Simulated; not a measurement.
cyclopentadiene (C5H6), singlet, at a GFN2-xTB geometry. Base run: the program with B3LYP/STO-3G.

The program was given this input:
Input:
```yaml
crystal:
  periodic: [false, false, false]
  atoms:
    - {symbol: C, position_ang: [-0.95598982, 0.74046675, -0.18042087]}
    - {symbol: C, position_ang: [0.31928344, 1.14654821, -0.13970851]}
    - {symbol: C, position_ang: [1.20795229, -0.02950479, 0.09797824]}
    - {symbol: C, position_ang: [0.23662075, -1.16012643, 0.18479847]}
    - {symbol: C, position_ang: [-1.00734246, -0.69251146, 0.02117299]}
    - {symbol: H, position_ang: [-1.82488021, 1.35495894, -0.33600955]}
    - {symbol: H, position_ang: [0.69211177, 2.14781454, -0.25441902]}
    - {symbol: H, position_ang: [1.78839080, 0.07895790, 1.01681441]}
    - {symbol: H, position_ang: [1.92285294, -0.16960675, -0.71579165]}
    - {symbol: H, position_ang: [0.53709637, -2.17783852, 0.35412135]}
    - {symbol: H, position_ang: [-1.91871680, -1.26351985, 0.03236258]}
basis:
  gaussian:
    orbitals: STO-3G
hamiltonian:
  xc: b3lyp
```

The bond that is stretched is that between atoms 9 and 3. A test that says stable can miss a lower solution.

Variants of this job, named by their change:

| change | ΔE vs base (mEh) | <S^2> | stability test says |
|---|---|---|---|
| base | 0.000 | 0.000 | minimum (restricted orbitals) |
| spin_polarized = on; lower_state_search = off | 0.000 | 0.000 | undecided (no full test) |
| spin_polarized = on; lower_state_search = standard | 0.000 | 0.000 | minimum |
| bond × 1.25 | 30.506 | 0.000 | minimum (restricted orbitals) |
| spin_polarized = on; lower_state_search = off; bond × 1.25 | 30.506 | 0.000 | undecided (no full test) |
| spin_polarized = on; lower_state_search = standard; bond × 1.25 | 30.506 | 0.000 | minimum |
| bond × 1.5 | 89.344 | 0.000 | minimum (restricted orbitals) |
| spin_polarized = on; lower_state_search = off; bond × 1.5 | 89.344 | 0.000 | undecided (no full test) |
| spin_polarized = on; lower_state_search = standard; bond × 1.5 | 89.344 | 0.000 | minimum |
| bond × 1.8 | 157.5 | 0.000 | minimum (restricted orbitals) |
| spin_polarized = on; lower_state_search = off; bond × 1.8 | 157.5 | 0.000 | undecided (no full test) |
| spin_polarized = on; lower_state_search = standard; bond × 1.8 | 156.1 | 0.208 | minimum |
| bond × 2.2 | 225.2 | 0.000 | minimum (restricted orbitals) |
| spin_polarized = on; lower_state_search = off; bond × 2.2 | 225.2 | 0.000 | undecided (no full test) |
| spin_polarized = on; lower_state_search = standard; bond × 2.2 | 195.1 | 0.822 | minimum |
| bond × 3.0 | 288.9 | 0.000 | minimum (restricted orbitals) |
| spin_polarized = on; lower_state_search = off; bond × 3.0 | 288.9 | 0.000 | undecided (no full test) |
| spin_polarized = on; lower_state_search = standard; bond × 3.0 | 207.0 | 1.009 | minimum |

Where a bond breaks into two radicals, a solution with restricted orbitals usually stops being the lowest and lies too high; an unrestricted one lies lower at the price of spin contamination, which <S^2> shows.
